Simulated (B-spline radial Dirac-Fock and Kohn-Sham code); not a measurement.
K-line shifts caused by a second vacancy in Cf⁵⁺

System: the Cf⁵⁺ ion in the configuration 1s2 2s2 2p6 3s2 3p6 3d10 4s2 4p6 4d10 4f14 5s2 5p6 5d10 5f7 6s2 6p6, inside a Watson sphere of charge -5 and radius 1.8 Å (a model of the Madelung potential; inside it an electron's potential energy is raised by 40.0 eV).

Method: Dirac-Fock (average of configuration) total-energy differences with a finite nucleus, the Breit interaction including its frequency dependence, and self-energy and vacuum-polarisation corrections. Computed with a radial finite-basis atomic code. Each two-hole energy is an average over J within one jj subconfiguration, not an observable level; in light atoms, where LS coupling holds, the j-resolved values are not observed lines, and for a K spectator the Kα1 hypersatellite is nearly forbidden. Electron correlation is not included.

Lines without a spectator: Kα2 (K-L2) 109826.5 eV, Kα1 (K-L3) 115028.4 eV, Kβ3 (K-M2) 128578.8 eV, Kβ1 (K-M3) 129806.9 eV. Shifts in eV with one spectator hole (a dash: not computed, or left out as unreliable):

```
spectator hole      Kα2      Kα1      Kβ3      Kβ1
        K (1s)  +1576.1  +1807.1  +2076.2  +2132.3
    L2 (2p1/2)   +231.6   +346.7        –   +576.6
    L3 (2p3/2)   +115.7   +148.9   +330.4        –
    M2 (3p1/2)        –    +61.2    +99.4   +119.9
    M3 (3p3/2)   +20.36        –    +63.9    +68.7
    M4 (3d3/2)    +5.37    +3.73        –        –
    M5 (3d5/2)    -1.17    +5.22        –        –
```
